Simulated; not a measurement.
A set of 12 reactions (ligand exchange), with CCSD(T)/CBS values in kJ/mol:

```json
{"reaction": "`C=[C](C)[AlH2]` + `NCS` → `[AlH2][NH]CS` + `C=CC`", "ΔE": "-106.5"}
{"reaction": "`C[O][In]([CH3])[NH2]` + NH₃ → `[CH3][In]([NH2])[NH2]` + CH₃OH", "ΔE": "24.1"}
{"reaction": "`CB(O[SiH3])O[SiH3]` + H₂S → `CB(S)O[SiH3]` + `O[SiH3]`", "ΔE": "58.7"}
{"reaction": "`[BH2][Al]([CH3])[CH3]` + HCl → `[CH3][Al]([CH3])[Cl]` + BH₃", "ΔE": "-207.3"}
{"reaction": "`O=C=[N][GeH3]` + `N[SiH](F)Cl` → `F[SiH](Cl)[NH][GeH3]` + `N=C=O`", "ΔE": "29.6"}
{"reaction": "`B[SiH2]C[SiH3]` + `C[SiH](O)O` → `C[SiH](O)O[SiH3]` + `B[SiH2]C`", "ΔE": "-100.8"}
{"reaction": "`CO[SiH](F)[SiH3]` + H₂S → `CO[SiH](F)S` + SiH₄", "ΔE": "-73.6"}
{"reaction": "`CB(Cl)O[SiH3]` + HCl → `[SiH3]OB(Cl)Cl` + CH₄", "ΔE": "-70.9"}
{"reaction": "`BBN` + `[SH][GeH3]` → `NB[S][GeH3]` + BH₃", "ΔE": "-87.2"}
{"reaction": "`N=[CH][Al]1[CH2][CH2]1` + HI → `[I][Al]1[CH2][CH2]1` + `C=N`", "ΔE": "-170.4"}
{"reaction": "`CC[Si]S` + `O[SiH3]` → `CC[Si]O[SiH3]` + H₂S", "ΔE": "-33.5"}
{"reaction": "`[SiH3]B[SiH2]Cl` + HBr → `Cl[SiH2]BBr` + SiH₄", "ΔE": "-106.2"}
```

Program: an electronic-structure code. Geometries: PBE0-D4/def2-TZVP. ΔE: electronic, gas phase. CBS: MP2 limit from def2 TZ/QZ plus the TZ coupled-cluster correction, frozen cores. This one scheme is used for every species. DFT in def2-TZVPP. def2 core potentials past Kr. For Br, Ge, I, In outer-core shells are correlated without core-valence functions, which leaves a few kJ/mol of doubt a bond. Scalar relativity is left out up to krypton. Each species was taken in one conformer, which may not be the lowest.

Q: Give the mean, mean absolute and largest difference (level minus CCSD(T)/CBS, kJ/mol) for: PBE-D4, PBE0-D4, ωB97M-V, B2PLYP, PBE0, HF/def2-TZVPP, SCS-MP2/def2-TZVPP, CCSD/def2-TZVPP, CCSD(T)/def2-TZVPP, HF/def2-QZVPP, MP2/def2-QZVPP, SCS-MP2/def2-QZVPP, HF/CBS(def2), CCSD/CBS(def2). (Estimate.)

A: The calculation gave: 
| level | mean | mean absolute | largest |
| --- | --- | --- | --- |
| PBE-D4 | 6.2 | 9.1 | 15.8 |
| PBE0-D4 | 3.8 | 5.3 | 10.2 |
| ωB97M-V | 0.5 | 2.8 | 8.4 |
| B2PLYP | -0.8 | 2.9 | -5.2 |
| PBE0 | 4.2 | 6.5 | 14.5 |
| HF/def2-TZVPP | -4.1 | 9.8 | -23.6 |
| SCS-MP2/def2-TZVPP | -3.6 | 4.4 | -7.9 |
| CCSD/def2-TZVPP | 0.4 | 2.6 | -6.0 |
| CCSD(T)/def2-TZVPP | 0.4 | 1.3 | 4.2 |
| HF/def2-QZVPP | -4.1 | 10.3 | -25.6 |
| MP2/def2-QZVPP | -4.8 | 5.5 | -11.8 |
| SCS-MP2/def2-QZVPP | -3.8 | 4.5 | -9.7 |
| HF/CBS(def2) | -4.1 | 10.3 | -25.9 |
| CCSD/CBS(def2) | 0.0 | 1.9 | -3.4 |

The largest T1 diagnostic in the set is 0.018, for `N=C=O` (customary mark 0.02).

CCSD(T)/CBS is a level of theory with its own doubt, and the functionals carry their triple-zeta basis error, so these figures describe this set and don't rank the functionals.

Wall-clock times of runs on species here (2 to 15 atoms): PBE-D4/def2-TZVPP single point (42 runs), 0.2 to 7 s each on 2 to 4 threads, plus one NVIDIA H100 GPU for 3 of the runs; wB97M-V/def2-TZVPP single point (42 runs), 0.7 to 20 s each on 2 to 4 threads, plus one NVIDIA H100 GPU for 3 of the runs; MP2/def2-QZVPP single point (29 runs), 4.3 to 55 s each on 2 to 4 threads, plus one NVIDIA H100 GPU for 3 of the runs; PBE0-D4/def2-TZVP vibrational analysis (38 runs), 1.5 s to 6.8 min each on 2 to 4 threads, plus one NVIDIA H100 GPU for one of the runs. They ran on various AMD EPYC, Arm Neoverse and Intel Xeon processors (where recorded). Some hosts and some GPUs were shared, and the program was a development build.
